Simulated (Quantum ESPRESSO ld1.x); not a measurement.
Values are calculated unless marked as measured or tabulated.
Problem. These are the eigenvalues of the occupied orbitals of an atom or ion with whole-number occupations (Ry). Code: ld1.x of Quantum ESPRESSO 7.5. Model: scalar-relativistic Kohn-Sham, LDA (Slater exchange, Perdew-Zunger correlation), spin-polarised, spherical densities, point nucleus.

1s: -7656.93
2s: -1408.01
2p: -1186.42
3s: -349.931
3p: -287.717
3d: -230.083
4s: -86.4845
4p: -66.1340
4d: -44.4395
4f: -20.9742
5s: -18.7491
5p: -12.6514
5d: -6.00885
6s: -3.49576
6p: -2.12167

Which element is it, and in what charge state? The configuration may be excited. Open shells, if any, are filled with parallel spins first.

Solution. Z = 88, radium, charge +2: Ra2+ in [Rn]. The list shows which subshells hold electrons but not how many an open one holds; the 1s level, -3828.5 hartree, gives Z - s = 87.5 by -(Z - s)^2/2, which with screening and relativity narrows Z to a few neighbours, and the depths of the outer levels then fix element, charge and occupations together.

Timing: the calculation behind this needed 0.87 s (wall time) on one thread (processor not recorded).
